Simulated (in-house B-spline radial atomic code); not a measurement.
# The francium ion Fr⁺: [Ne] 3s2 (3p1/2)2 (3p3/2)3 3d10 4s2 4p6 4d10 4f14 5s2 5p6 5d10 6s2 6p6 7s1 (with a hole in an inner shell)

Level of theory: Dirac-Hartree-Fock, average of the jj configuration, Fermi nucleus of rms radius 5.6951 fm; calculated with an all-electron radial atomic-structure program (B-spline basis).

Effective charges: Z_r = [3n² - l(l+1)]/(2<r>) from the radius, Z_e = n√(-2ε) from the energy, and Slater's rules. Values are occupation-weighted means over j. An effective charge above Z reflects the relativistic contraction of the inner shells.

```json
{"shell": "1s", "electrons": "2", "ε (eV)": "-101970", "<r> (bohr)": "0.0148", "Z_r": "101.35", "Z_e": "86.57", "Slater": "86.70"}
{"shell": "2s", "electrons": "2", "ε (eV)": "-18896", "<r> (bohr)": "0.06143", "Z_r": "97.68", "Z_e": "74.53", "Slater": "82.85"}
{"shell": "2p", "electrons": "6", "ε (eV)": "-16220", "<r> (bohr)": "0.05652", "Z_r": "88.47", "Z_e": "69.05", "Slater": "82.85"}
{"shell": "3s", "electrons": "2", "ε (eV)": "-4778.8", "<r> (bohr)": "0.1593", "Z_r": "84.77", "Z_e": "56.22", "Slater": "76.10"}
{"shell": "3p", "electrons": "5", "ε (eV)": "-4056.1", "<r> (bohr)": "0.1608", "Z_r": "77.75", "Z_e": "51.80", "Slater": "76.10"}
{"shell": "3d", "electrons": "10", "ε (eV)": "-3176", "<r> (bohr)": "0.1478", "Z_r": "71.02", "Z_e": "45.84", "Slater": "66.85"}
{"shell": "4s", "electrons": "2", "ε (eV)": "-1225.9", "<r> (bohr)": "0.3474", "Z_r": "69.08", "Z_e": "37.97", "Slater": "60.10"}
{"shell": "4p", "electrons": "6", "ε (eV)": "-961.7", "<r> (bohr)": "0.3688", "Z_r": "62.37", "Z_e": "33.63", "Slater": "60.10"}
{"shell": "4d", "electrons": "10", "ε (eV)": "-645.92", "<r> (bohr)": "0.3854", "Z_r": "54.50", "Z_e": "27.56", "Slater": "48.85"}
{"shell": "4f", "electrons": "14", "ε (eV)": "-314.67", "<r> (bohr)": "0.3868", "Z_r": "46.53", "Z_e": "19.24", "Slater": "37.45"}
{"shell": "5s", "electrons": "2", "ε (eV)": "-273.39", "<r> (bohr)": "0.7446", "Z_r": "50.37", "Z_e": "22.41", "Slater": "30.35"}
{"shell": "5p", "electrons": "6", "ε (eV)": "-190.33", "<r> (bohr)": "0.8305", "Z_r": "43.95", "Z_e": "18.70", "Slater": "30.35"}
{"shell": "5d", "electrons": "10", "ε (eV)": "-87.041", "<r> (bohr)": "0.9992", "Z_r": "34.53", "Z_e": "12.65", "Slater": "16.85"}
{"shell": "6s", "electrons": "2", "ε (eV)": "-48.966", "<r> (bohr)": "1.721", "Z_r": "31.38", "Z_e": "11.38", "Slater": "10.25"}
{"shell": "6p", "electrons": "6", "ε (eV)": "-27.476", "<r> (bohr)": "2.087", "Z_r": "25.39", "Z_e": "8.53", "Slater": "10.25"}
{"shell": "7s", "electrons": "1", "ε (eV)": "-9.4266", "<r> (bohr)": "4.548", "Z_r": "16.16", "Z_e": "5.83", "Slater": "3.20"}
```

The least bound orbital is 7s1/2 at -9.427 eV, and it is also the most diffuse (<r> = 4.548 bohr). The part-filled 3p shell lies below the filled 6p shell in orbital energy.

For the 1s electron the small component carries 11.2 % of the norm, the zero-frequency Breit interaction raises the level by 419.1 eV, self-energy by 280.2 eV, and vacuum polarisation lowers it by 64.53 eV.

Timing: the calculation behind this needed 2.7 s of wall time on one thread (processor not recorded).
